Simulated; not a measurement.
`C[Si](F)([SiH3])[SiH3]` and `C[Si](F)([SiH3])S` differ in one atom or group.

PBE0-D4/def2-TZVP geometries, multiplicity 1. Each molecule was computed in one conformer, which needn't be the lowest.

| property | `C[Si](F)([SiH3])[SiH3]` |
| --- | --- |
| LUMO energy (PBE0/def2-TZVPP) / eV | -0.67 |
| HOMO energy (ωB97M-V/def2-TZVPP) / eV | -9.59 |
| HOMO–LUMO gap (PBE0/def2-TZVPP) / eV | 6.95 |
| HOMO energy (PBE0/def2-TZVPP) / eV | -7.62 |
| HOMO–LUMO gap (PBE/def2-TZVPP) / eV | 5.01 |
| HOMO–LUMO gap (B3LYP/def2-TZVPP) / eV | 6.62 |

Task: Give the same properties after the change, and the shifts. (Best estimate.)

Result: the program gave:
```
                             property  `C[Si](F)([SiH3])S`  shift
   LUMO energy (PBE0/def2-TZVPP) / eV                -0.13   0.54
HOMO energy (ωB97M-V/def2-TZVPP) / eV                -9.74  -0.15
 HOMO–LUMO gap (PBE0/def2-TZVPP) / eV                 7.50   0.55
   HOMO energy (PBE0/def2-TZVPP) / eV                -7.63  -0.01
  HOMO–LUMO gap (PBE/def2-TZVPP) / eV                 5.46   0.45
HOMO–LUMO gap (B3LYP/def2-TZVPP) / eV                 7.08   0.46
```

B3LYP here is the variant with VWN-RPA as its local correlation; programs differ in this.

Positive LUMOs are unbound, so they and the gaps depend on the basis.

Wall times of runs on species here (12 to 14 atoms): PBE0-D4/def2-TZVPP single point (2 runs), 3.1 to 3.8 s each on 2 to 4 threads, plus one NVIDIA H100 GPU for one of the runs; PBE0-D4/def2-TZVP relaxation (2 runs), 16 to 48 s each on 2 to 4 threads, plus one NVIDIA H100 GPU for one of the runs. They ran on AMD EPYC 7R13 or Arm Neoverse V2. The hosts and some GPUs were shared, and the program was a development build.
